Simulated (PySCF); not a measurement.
**Substituent chemical shifts**

Parent skeleton `[F:1][CH:2]([F:3])[O:4][CH:5]1[CH2:6][O:7]1`; one hydrogen on atom 6 is replaced by X. Hydrogens on one atom are averaged.

Computational details: σ from GIAO-PBE0/pcSseg-1, coordinates at the GFN2-xTB level, in PySCF 2.14.0 with density-fitted response routines (non-relativistic, in vacuum, averaged over atoms made equivalent by symmetry, fast rotation or ring inversion, one conformer).

Chemical shifts δ = σref − σ; CFCl3 for ¹⁹F (σ = 170.95 ppm); ¹³C (σ = 186.93 ppm), ¹H (σ = 31.72 ppm) vs TMS; ¹⁷O (σ = 336.08 ppm) against H2O, all at this level.

**Question.** Give δ (ppm) for X = iPr, CHCl2, cPr, CHF2, OSiH3, CN, CH3, CH=NMe, OCHO.

**Answer.** 
| X | SMILES | F1 | C2 | F3 | O4 | C5 | C6 | O7 | H(C2) | H(C5) |
| --- | --- | --- | --- | --- | --- | --- | --- | --- | --- | --- |
| iPr | CC(C)[C@@H]1O[C@@H]1OC(F)F | -99.9 | 124.4 | -107.7 | 140.1 | 75.8 | 62.7 | 71.1 | 6.60 | 4.78 |
| CHCl2 | FC(F)O[C@@H]1O[C@@H]1C(Cl)Cl | -106.5 | 123.9 | -101.5 | 143.1 | 76.4 | 61.5 | 87.1 | 6.60 | 4.87 |
| cPr | FC(F)O[C@@H]1O[C@@H]1C1CC1 | -107.5 | 124.4 | -99.8 | 141.3 | 75.5 | 62.0 | 71.2 | 6.64 | 4.74 |
| CHF2 | FC(F)O[C@@H]1O[C@@H]1C(F)F | -102.6 | 123.8 | -106.2 | 143.0 | 73.1 | 54.6 | 66.7 | 6.63 | 4.85 |
| OSiH3 | FC(F)O[C@@H]1O[C@@H]1O[SiH3] | -107.3 | 124.2 | -103.1 | 139.9 | 76.0 | 75.2 | 93.7 | 6.71 | 4.41 |
| CN | N#C[C@@H]1O[C@@H]1OC(F)F | -106.5 | 122.4 | -86.4 | 140.4 | 79.0 | 39.7 | 63.6 | 6.72 | 4.64 |
| CH3 | C[C@@H]1O[C@H]1OC(F)F | -108.8 | 123.8 | -101.3 | 145.7 | 77.1 | 54.5 | 71.7 | 6.55 | 4.36 |
| CH=NMe | C/N=C\[C@@H]1O[C@H]1OC(F)F | -94.6 | 119.7 | -114.9 | 126.3 | 78.5 | 51.6 | 47.1 | 6.63 | 4.62 |
| OCHO | O=CO[C@@H]1O[C@@H]1OC(F)F | -95.9 | 119.7 | -110.6 | 118.1 | 77.9 | 73.3 | 71.4 | 6.71 | 4.87 |

**Question.** Which position responds most, and to which substituents?

**Answer.** O7: from 47.1 ppm with CH=NMe to 93.7 ppm with OSiH3.

Unscaled 19F shifts against computed CFCl3 carry errors that often reach 10 to 50 ppm. Experimental scales use liquid or dissolved standards, which lie at an offset from isolated H2O (liquid H2O: subtract about 36 ppm).

Run times: 9 timed runs behind this (PBE0/pcSseg-1 NMR shielding; inputs of 12 to 20 atoms) took 35 to 66 s of wall time each (median 44 s), on one thread of Arm Neoverse N1 or Arm Neoverse V1. The hosts were shared with other jobs.
